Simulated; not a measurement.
The numbers below are computed, except where a source is named.
Kinetic energies: the exact non-interacting value of the Kohn-Sham orbitals and orbital-free approximations, in hartree. Species: Ge4+ [Ar] 3d10; Fm40+ [Kr] 4d10 4f14; Hg2+ [Xe] 4f14 5d10; Sb3+ [Kr] 4d10 5s2. Code: a radial shooting solver on a logarithmic mesh with Libxc functionals. Model: non-relativistic Kohn-Sham, r2SCAN, spin-polarised, spherical densities, point nucleus; meta-GGA in the generalised Kohn-Sham scheme. Every spin shell is full or empty, so the densities are truly spherical. Functionals are evaluated on that one density, not self-consistently.

\begin{tabular}{lrrrr}
functional & Ge4+ & Fm40+ & Hg2+ & Sb3+ \\ \hline
exact & 2071.92 & 30473.4 & 18408.1 & 6311.81 \\
Thomas-Fermi & 1944.2 & 29149 & 17559 & 5980.4 \\
von Weizsacker & 1003.0 & 10330 & 6520.2 & 2608.6 \\
TF + vW & 2947.3 & 39479 & 24079 & 8589.0 \\
TF + vW/9 & 2055.7 & 30297 & 18283 & 6270.2 \\
TF + vW/5 & 2144.8 & 31215 & 18863 & 6502.1 \\
LC94 & 2071.3 & 30501 & 18412 & 6317.1 \\
revAPBEK & 2077.9 & 30546 & 18442 & 6331.6 \\
Perdew 92 & 2055.9 & 30299 & 18284 & 6270.8 \\
Thakkar & 2061.5 & 30243 & 18265 & 6276.3 \\
Pearson & 2047.1 & 30243 & 18255 & 6255.1 \\
LKT & 2547.0 & 35145 & 21340 & 7516.4 \\
PG1 & 2448.5 & 34128 & 20694 & 7258.2 \\
Ernzerhof & 2063.7 & 30364 & 18322 & 6287.6 \\
\end{tabular}

Cost: 4 timed runs behind this took 0.23 to 0.36 s of wall time each, on one thread (processor not recorded).
